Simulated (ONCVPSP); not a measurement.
## curium (Cm), ONCV: configuration errors across variants

* Element: Cm
* Generator: ONCVPSP 4.0.1
* Type: optimised norm-conserving Vanderbilt (ONCV)
* Functional: PBE
* Relativity: non-relativistic
* Frozen core: [Xe] 4f14 5d10
* Valence charge: 18
* Reference configuration: 5f7 6s2 6p6 6d1 7s1 7p1
* Partial waves: 6s+7s: rc 2.20 bohr, ncon 3, nbas 6, qcut 5.5 1/bohr, 2 projectors; 6p+7p: rc 2.75 bohr, ncon 4, nbas 8, qcut 5.5 1/bohr, 2 projectors; 6d: rc 3.40 bohr, ncon 4, nbas 8, qcut 3.9 1/bohr, 3 projectors, debl 1.9 Ha; 5f: rc 1.50 bohr, ncon 3, nbas 8, qcut 10.2 1/bohr, local
* Local potential: the f channel
* Core correction: none

All-electron excitation energies from the reference (eV): (1) 5f7 6s2 6p6 6d1 7s2 7p0 -2.168; (2) 5f7 6s2 6p6 6d1 7s1 7p0 3.644; (3) 5f7 6s2 6p6 6d1 7s0 7p0 14.305; (4) 5f7 6s2 6p6 6d0 7s2 7p0 4.933.

A true bound ghost makes a file unfit for plane-wave use even where its test errors are small: the radial tests pick states by their node count and pass the ghost by.

Errors AE − PS in meV (a dash: test not solved or not reliable):

| change | (1) | (2) | (3) | (4) | bound ghosts | GHOST(+) flags above zero |
| --- | --- | --- | --- | --- | --- | --- |
| base | -0.1 | -0.1 | -0.7 | +1.0 | s, p | d |
| f: qcut 6.1 | -0.1 | -0.1 | -1.0 | +2.7 | s, p, d | s, p, d |
| f: qcut 9 | -0.1 | -0.2 | -1.3 | – | s, p | d |
| f: qcut 10.3 | -0.1 | -0.1 | -0.7 | +1.1 | s, p | d |
| f: qcut 11.1 | -0.1 | -0.1 | -0.7 | +1.3 | s, p | d |
| f: qcut 12.5 | -0.1 | -0.1 | -0.6 | +1.5 | s, p | s, d |
| f: qcut 14.1 | -0.1 | -0.1 | -0.6 | +1.5 | s, p | s, d |
| f: qcut 14.9 | -0.1 | -0.1 | -0.6 | +1.5 | s, p | s, d |

**Question.** Give the same row for: f: qcut 7.9.

**Answer.** -0.1, -0.1, -0.7, +3.7; bound ghosts: s, p; GHOST(+) flags above zero: d.

Timing: 9 timed runs behind this took 5.6 to 6.2 s of wall time each (median 6 s), on one thread (processor not recorded).
